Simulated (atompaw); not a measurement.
# LDA (PW92) PAW (atompaw) dataset for Th, scalar-relativistic all-electron reference.

```
Element                 : Th (Z = 90)
Generator               : atompaw 4.2.0.5
Type                    : PAW
Functional              : LDA (PW92)
Relativity              : scalar-relativistic
Frozen core             : [Xe] 4f14 5d10
Valence charge          : 12
Reference configuration : 5f0 6s2 6p6 6d2 7s0.5 7p0 (charge +1.5)
Partial waves           : 6s (bound): rc 2.35 bohr; 7s (bound): rc 3.00 bohr; 6p (bound): rc 2.90 bohr; 7p (bound, empty): rc 3.00 bohr; 6d (bound): rc 3.00 bohr; 6d channel at 4.2 Ry: rc 3.00 bohr; 5f (bound, empty): rc 1.45 bohr; 5f channel at 4.15 Ry: rc 1.45 bohr
Local potential         : troulliermartins scheme with l = 4 at 0 Ry, radius 2.60 bohr
Core correction         : smooth core density matched at 2.40 bohr
Augmentation charge     : sinc compensation charge, radius 2.65 bohr; PAW radius 3.00 bohr; waves and projectors: custom polynom2 7 10 vanderbiltortho
```

Poles of the logarithmic derivatives, all-electron (AE) and pseudo (PS). s: poles at -4.0, 1.9 (AE) and -4.0, -0.1, 2.6 (PS) Ry. p: poles at -2.1, 3.7 (AE) and -2.1, 1.4, 4.6 (PS) Ry. d: poles at 0.2 (AE) and 0.1 (PS) Ry. f: poles at -0.8, 3.3 (AE) and -0.8, 3.3 (PS) Ry. Test radius 3.02 bohr.

* Cutoffs needed: 21 Ry and 45 Ry (the cutoffs (Ry, on a coarse ladder) from which the occupation-weighted sum of valence levels, in a spherical-Bessel basis at the reference potential, stays within 10 and 1 mRy of its value at 400 Ry) The cutoffs count occupied waves only; the empty 5f level needs 230 Ry at the loose tolerance.
* Ghost test: no extra level below or beside the all-electron valence levels (s, p, d, f tested) (spherical-Bessel basis up to 400 Ry, 20 bohr box)
* Lowest eigenvalue of the overlap operator: 0.37 (s channel)
* Overlap eigenvalues printed by atompaw (projector basis): 0.299, 0.466, 1.69, 2.19, 175, 1.13e+03, 9.06e+03, 2.91e+05
* Share of each valence orbital outside the PAW sphere: 6s 1 %, 7s 71 %, 6p 5 %, 7p 90 %, 6d 37 %, 5f 5 %

The atompaw run behind this took 18 s on one thread (processor not recorded).
